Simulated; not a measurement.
C2H8O2Si, SMILES `CC(O)[SiH2]O`. Charge 0, multiplicity 1.

```xyz
13

C    -1.4048   -0.7333   -0.0837
C    -0.4081    0.3328   -0.4813
O     0.3386   -0.1807   -1.6028
Si    0.8703    0.7090    0.8617
O     1.7239   -0.6650    1.1736
H    -2.0507   -0.9864   -0.9282
H    -2.0310   -0.3830    0.7402
H    -0.8968   -1.6444    0.2411
H    -0.9552    1.2380   -0.7804
H     0.8181    0.5473   -2.0075
H     0.2804    1.1473    2.1520
H     1.7548    1.7872    0.3245
H     1.9606   -1.1689    0.3908
```

(1) List the harmonic frequencies (cm⁻¹, unscaled) at PBE0-D4/def2-TZVP. (Estimate.)

(2) Is this a minimum?

(3) Give the ideal-gas thermochemistry at 298.15 K and 1 bar (rigid rotor, harmonic oscillator; point group C1, symmetry number 1).

(4) And at 400, 500, 600, 800 and 1000 K?

Answers

(1) The calculation gave: 66, 147, 201, 236, 274, 333, 379, 471, 606, 636, 722, 839, 892, 918, 924, 963, 1005, 1056, 1102, 1268, 1271, 1363, 1406, 1473, 1494, 2174, 2231, 3003, 3048, 3123, 3131, 3858, 3890.

(2) Yes, all 33 modes are real.

(3) Zero-point energy 266.2 kJ/mol; H(298) − E = 288.5 kJ/mol; entropy 350.3 J/(mol·K), of which translation 165.3, rotation 111.1, vibration 74.0; G(298) − E = 184.1 kJ/mol. Modes under 100 cm⁻¹ are hindered rotations or soft bends, so the harmonic entropy is rough.

(4) 
```tsv
T (K)	H − E (kJ/mol)	S (J/mol/K)	G − E (kJ/mol)
400	302.1	389.3	146.4
500	317.9	424.4	105.7
600	335.7	456.7	61.6
800	375.8	514.2	-35.6
1000	420.5	564.0	-143.5
```

Wall times of runs on this molecule (13 atoms): PBE0-D4/def2-TZVP relaxation, 52 s; PBE0-D4/def2-TZVP vibrational analysis, 3 min. They ran on 4 threads of Arm Neoverse V1. The hosts were shared, so the times are rough. The program was a development build.
